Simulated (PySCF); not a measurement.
Np²⁺ (neptunium, charge +2) across methods

[Rn] 5f4 7s1, one real determinant (an excited configuration). Computed with PySCF 2.14 in cc-pVDZ-X2C (9s8p6d4f1g, 100 functions), with the spin-free X2C one-electron Hamiltonian (Gaussian nucleus).

```json
{"method": "PBE", "E (hartree)": "-28771.30", "mean ε 6p β (eV)": "-37.726", "mean ε 5f α (eV)": "-20.138", "mean ε 7s α (eV)": "-16.140", "Σ⟨r²⟩ (bohr²)": "65.88", "⟨S²⟩": "8.751"}
{"method": "r2SCAN", "E (hartree)": "-28770.58", "mean ε 6p β (eV)": "-38.636", "mean ε 5f α (eV)": "-20.855", "mean ε 7s α (eV)": "-16.299", "Σ⟨r²⟩ (bohr²)": "66.85", "⟨S²⟩": "8.751"}
{"method": "PBE0", "E (hartree)": "-28770.60", "mean ε 6p β (eV)": "-39.698", "mean ε 5f α (eV)": "-22.296", "mean ε 7s α (eV)": "-16.796", "Σ⟨r²⟩ (bohr²)": "66.70", "⟨S²⟩": "8.751"}
{"method": "LDA", "E (hartree)": "-28754.63", "mean ε 6p β (eV)": "-38.351", "mean ε 5f α (eV)": "-20.424", "mean ε 7s α (eV)": "-16.563", "Σ⟨r²⟩ (bohr²)": "66.61", "⟨S²⟩": "8.750"}
```

⟨L²⟩ = 34.88 against 42 for a pure I term, so this real determinant mixes terms. Spin-orbit coupling, absent here, splits the open shell strongly.
